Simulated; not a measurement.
The same group exchange along the group B, Al, Ga.

Calculated with an electronic-structure code (gas phase, PBE0-D4/def2-TZVP geometries, no zero-point term in ΔE). CCSD(T)/CBS is the MP2 limit (def2-TZVPP, def2-QZVPP) plus CCSD(T) − MP2 in def2-TZVPP, frozen cores. Functionals use def2-TZVPP. For Ga, Se outer-core shells are correlated without core-valence functions, which leaves a few kJ/mol of doubt a bond. Scalar relativity is left out up to krypton. One conformer a species, not always the lowest.

```csv
reaction,r2SCAN-D4 (eV)
`CB[Se]C` + `FC(F)([SiH3])Cl` → `C[SiH2]C(F)(F)Cl` + `B[Se]C`,-0.03
`[CH3][AlH][Se]C` + `FC(F)([SiH3])Cl` → `C[SiH2]C(F)(F)Cl` + `C[Se][AlH2]`,-0.05
`[CH3][GaH][Se]C` + `FC(F)([SiH3])Cl` → `C[SiH2]C(F)(F)Cl` + `C[Se][GaH2]`,-0.18
```

(1) Give the CCSD(T)/CBS values in the same order. (An estimate is asked.)

Largest T1 diagnostic: 0.013, for `B[Se]C`.

Results:

(1) The calculation gave: -0.04, -0.05, -0.11 eV.

Wall times of runs on species here: PBE0-D4/def2-TZVP vibrational analysis (7 runs), 91 s to 3.6 min each. They ran on 2 to 4 threads of various AMD EPYC, Arm Neoverse and Intel Xeon processors (where recorded). Some shared hosts; development build.
